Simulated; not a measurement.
```yaml
crystal:
  periodic: [false, false, false]
  atoms:
    - {symbol: Pd, position_ang: [0.185131, -0.004758, 0.126548]}
    - {symbol: C, position_ang: [1.558154, -0.015761, 1.636557]}
    - {symbol: H, position_ang: [2.279460, 0.823900, 1.542632]}
    - {symbol: H, position_ang: [2.142832, -0.958654, 1.672171]}
    - {symbol: H, position_ang: [1.026024, 0.095685, 2.608433]}
    - {symbol: P, position_ang: [-0.018368, 2.269644, -0.039903]}
    - {symbol: C, position_ang: [0.905665, 3.481419, 0.993290]}
    - {symbol: C, position_ang: [0.308583, 2.760896, -1.779717]}
    - {symbol: C, position_ang: [-1.792984, 2.692508, 0.176757]}
    - {symbol: H, position_ang: [0.618728, 4.525163, 0.753195]}
    - {symbol: H, position_ang: [1.993085, 3.353972, 0.824484]}
    - {symbol: H, position_ang: [0.700158, 3.280552, 2.063178]}
    - {symbol: H, position_ang: [1.385276, 2.643359, -2.009867]}
    - {symbol: H, position_ang: [-0.270717, 2.035023, -2.385110]}
    - {symbol: H, position_ang: [-0.011693, 3.800835, -1.993329]}
    - {symbol: H, position_ang: [-2.327180, 1.959258, -0.460431]}
    - {symbol: H, position_ang: [-2.092175, 2.539124, 1.231710]}
    - {symbol: H, position_ang: [-2.022247, 3.732093, -0.133287]}
    - {symbol: F, position_ang: [-1.249732, 0.021594, -1.389614]}
    - {symbol: P, position_ang: [-0.052169, -2.272028, -0.084965]}
    - {symbol: C, position_ang: [-1.817614, -2.682878, 0.219001]}
    - {symbol: C, position_ang: [0.173278, -2.721464, -1.851471]}
    - {symbol: C, position_ang: [0.908589, -3.521985, 0.866308]}
    - {symbol: H, position_ang: [-2.070731, -3.717944, -0.088414]}
    - {symbol: H, position_ang: [-2.383485, -1.943382, -0.382334]}
    - {symbol: H, position_ang: [-2.060929, -2.537654, 1.289444]}
    - {symbol: H, position_ang: [-0.414937, -1.960096, -2.402522]}
    - {symbol: H, position_ang: [1.240061, -2.625282, -2.131960]}
    - {symbol: H, position_ang: [-0.185524, -3.745961, -2.077064]}
    - {symbol: H, position_ang: [1.987143, -3.400508, 0.644446]}
    - {symbol: H, position_ang: [0.760823, -3.351517, 1.950893]}
    - {symbol: H, position_ang: [0.597485, -4.555134, 0.610942]}
basis:
  gaussian: {orbitals: def2-TZVP}
total_charge: 1
magnetization: {spin_polarized: true, initial_magnetization: 1}
hamiltonian: {xc: pbe0, dispersion: d4}
scf: {omitted_lower_state_checks: [starts]}
output: {orbitals: {seedname: orbitals}}
```

```sh
$ dft run in.yaml --threads 6 --pin off --events-out ev --progress --plain --max-ram 7833MiB
```

Q: Does this run fit into the memory that it is given?

A: No. It has 488 basis functions, and the program plans for 7.90 GiB where 7.64 GiB are given.

The PBE0-D4/def2-TZVP single point behind this (32 atoms in its input) lasted 8.5 s of wall time on 6 threads of Intel Xeon at 2.7 GHz. The host was shared with other jobs. The program was a development build.
